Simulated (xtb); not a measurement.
Input for xtb:
```
$ xtb mol.xyz --gfn 2 --opt vtight --json

# file mol.xyz
7

C     -0.06291608     0.71170221    -0.00740535
O      0.01173271    -0.00622619     1.18235545
C      0.02541704    -0.67238639    -0.05547730
H      0.88618431     1.28937329    -0.23893671
H     -0.89045746     1.24005169    -0.32341047
H     -0.94441659    -1.26936498    -0.25292709
H      0.90794543    -1.26912151    -0.26005960
```

What is the computed dipole moment (GFN2-xTB (xtb))?

2.13 D

What is the computed HOMO-LUMO gap (GFN2-xTB)?

9.12 eV

Give the total energy at the end of the optimisation at the level GFN2-xTB.

-10.3466 Eh
